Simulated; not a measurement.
# Molecular dynamics of CH$_{6}$Ge

Input:

```yaml
crystal:
  periodic: [false, false, false]
  atoms:
    - { symbol: Ge, position_ang: [-0.000255, 0.000949, -4.4e-05] }
    - { symbol: H, position_ang: [-0.23979, -0.178073, 1.507846] }
    - { symbol: H, position_ang: [1.512981, 0.118806, -0.243702] }
    - { symbol: C, position_ang: [-0.925205, 1.603045, -0.654136] }
    - { symbol: H, position_ang: [-2.001846, 1.511177, -0.504386] }
    - { symbol: H, position_ang: [-0.578031, 2.489506, -0.121518] }
    - { symbol: H, position_ang: [-0.73677, 1.745584, -1.719124] }
    - { symbol: H, position_ang: [-0.516085, -1.250594, -0.728536] }
basis:
  gaussian: { orbitals: def2-SVP }
hamiltonian:
  xc: hf
md:
  timestep: 1.0
  n_steps: 250
  ensemble: nvt_langevin
  temperature: 300.0
  initial_velocities: maxwell_boltzmann
  seed: 949
  friction: 0.005
```

Run as:

```bash
$ dft run input.yaml --threads 1 --pin off --max-ram 2048MiB --backend cpu --events-out ev --progress --plain --runs-dir out
```

It starts from a relaxed structure.

Output, in part (one step line in 9, the closing report, with atoms numbered from 0):

```
md step     0: t =     0.00 fs  T =   262.5 K  F+E_penalty+E_count = -57590.95656536 eV  E_kin = 0.271446 eV  (29 SCF iters)
md step     9: t =     9.00 fs  T =    84.9 K  F+E_penalty+E_count = -57590.78247528 eV  E_kin = 0.087764 eV  (28 SCF iters)
md step    18: t =    18.00 fs  T =   150.0 K  F+E_penalty+E_count = -57590.83331362 eV  E_kin = 0.155070 eV  (29 SCF iters)
md step    27: t =    27.00 fs  T =    92.6 K  F+E_penalty+E_count = -57590.77726764 eV  E_kin = 0.095720 eV  (29 SCF iters)
md step    36: t =    36.00 fs  T =   222.4 K  F+E_penalty+E_count = -57590.88779042 eV  E_kin = 0.230002 eV  (29 SCF iters)
md step    45: t =    45.00 fs  T =   143.0 K  F+E_penalty+E_count = -57590.79281317 eV  E_kin = 0.147846 eV  (30 SCF iters)
md step    54: t =    54.00 fs  T =   224.1 K  F+E_penalty+E_count = -57590.86834568 eV  E_kin = 0.231774 eV  (29 SCF iters)
md step    63: t =    63.00 fs  T =   156.0 K  F+E_penalty+E_count = -57590.80433679 eV  E_kin = 0.161342 eV  (29 SCF iters)
md step    72: t =    72.00 fs  T =   197.2 K  F+E_penalty+E_count = -57590.84225924 eV  E_kin = 0.203913 eV  (29 SCF iters)
md step    81: t =    81.00 fs  T =   177.0 K  F+E_penalty+E_count = -57590.81392366 eV  E_kin = 0.183048 eV  (29 SCF iters)
md step    90: t =    90.00 fs  T =   208.9 K  F+E_penalty+E_count = -57590.80412432 eV  E_kin = 0.216010 eV  (29 SCF iters)
md step    99: t =    99.00 fs  T =   189.2 K  F+E_penalty+E_count = -57590.80800641 eV  E_kin = 0.195690 eV  (29 SCF iters)
md step   108: t =   108.00 fs  T =   179.1 K  F+E_penalty+E_count = -57590.82479349 eV  E_kin = 0.185252 eV  (29 SCF iters)
md step   117: t =   117.00 fs  T =   172.4 K  F+E_penalty+E_count = -57590.82747999 eV  E_kin = 0.178310 eV  (29 SCF iters)
md step   126: t =   126.00 fs  T =   206.1 K  F+E_penalty+E_count = -57590.84142880 eV  E_kin = 0.213124 eV  (29 SCF iters)
md step   135: t =   135.00 fs  T =   134.9 K  F+E_penalty+E_count = -57590.74607121 eV  E_kin = 0.139457 eV  (29 SCF iters)
md step   144: t =   144.00 fs  T =   198.8 K  F+E_penalty+E_count = -57590.78002357 eV  E_kin = 0.205597 eV  (29 SCF iters)
md step   153: t =   153.00 fs  T =   182.4 K  F+E_penalty+E_count = -57590.77358597 eV  E_kin = 0.188612 eV  (29 SCF iters)
md step   162: t =   162.00 fs  T =   267.4 K  F+E_penalty+E_count = -57590.86141290 eV  E_kin = 0.276540 eV  (29 SCF iters)
md step   171: t =   171.00 fs  T =   145.6 K  F+E_penalty+E_count = -57590.77979803 eV  E_kin = 0.150541 eV  (29 SCF iters)
md step   180: t =   180.00 fs  T =   198.3 K  F+E_penalty+E_count = -57590.78632192 eV  E_kin = 0.205084 eV  (29 SCF iters)
md step   189: t =   189.00 fs  T =   182.1 K  F+E_penalty+E_count = -57590.72199727 eV  E_kin = 0.188312 eV  (29 SCF iters)
md step   198: t =   198.00 fs  T =   239.1 K  F+E_penalty+E_count = -57590.79668857 eV  E_kin = 0.247255 eV  (29 SCF iters)
md step   207: t =   207.00 fs  T =   291.8 K  F+E_penalty+E_count = -57590.81672900 eV  E_kin = 0.301747 eV  (29 SCF iters)
md step   216: t =   216.00 fs  T =   311.6 K  F+E_penalty+E_count = -57590.80881536 eV  E_kin = 0.322192 eV  (29 SCF iters)
md step   225: t =   225.00 fs  T =   212.6 K  F+E_penalty+E_count = -57590.67101322 eV  E_kin = 0.219836 eV  (29 SCF iters)
md step   234: t =   234.00 fs  T =   286.2 K  F+E_penalty+E_count = -57590.75580513 eV  E_kin = 0.295989 eV  (29 SCF iters)
md step   243: t =   243.00 fs  T =   281.8 K  F+E_penalty+E_count = -57590.83974190 eV  E_kin = 0.291449 eV  (29 SCF iters)
md step   250: t =   250.00 fs  T =   154.7 K  F+E_penalty+E_count = -57590.71826741 eV  E_kin = 0.159970 eV  (31 SCF iters)
Total energy: -57590.71826741 eV, -2116.4198599365 hartree
Atom 0 at     0.240786     0.096392     0.105189 Å, force    -1.423515    -1.167737     1.279908 eV/Å
Atom 1 at     1.625137     0.579271     0.236833 Å, force     1.253038     0.478166    -0.112312 eV/Å
Atom 2 at     0.129832    -1.028959    -0.937829 Å, force     0.023150     0.227114    -0.124933 eV/Å
Atom 3 at    -1.007957     1.556451    -0.165777 Å, force    -2.190818    -0.967593    -2.046900 eV/Å
Atom 4 at    -1.046013     2.254729     0.621134 Å, force     0.312404     0.904368     1.272018 eV/Å
Atom 5 at    -0.698308     2.086122    -1.076764 Å, force    -0.306648     0.023208     0.145227 eV/Å
Atom 6 at    -2.112809     1.212898    -0.304304 Å, force     2.153980     0.374139     0.084184 eV/Å
Atom 7 at    -0.122346    -0.559605     1.493018 Å, force     0.178409     0.128336    -0.497193 eV/Å
Dipole moment:    -0.039714     0.144862    -0.095963 e Å
```

The run went to its last step. The mean temperature of the second half is 24 % below the set value. A run of 0.25 ps of so small a system gives no equilibrium averages.

The same pairs are bonded in the first frame and the last. Pairs count as bonded within 1.25 times the sum of covalent radii (0.12 Å more for H–H).

Last frame:

```xyz
8
Properties=species:S:1:pos:R:3
Ge 0.241 0.096 0.105
H 1.625 0.579 0.237
H 0.130 -1.029 -0.938
C -1.008 1.556 -0.166
H -1.046 2.255 0.621
H -0.698 2.086 -1.077
H -2.113 1.213 -0.304
H -0.122 -0.560 1.493
```

Run time: 4.5 min on 1 thread of Arm Neoverse V1, on a shared host, peak memory 0.13 GiB.
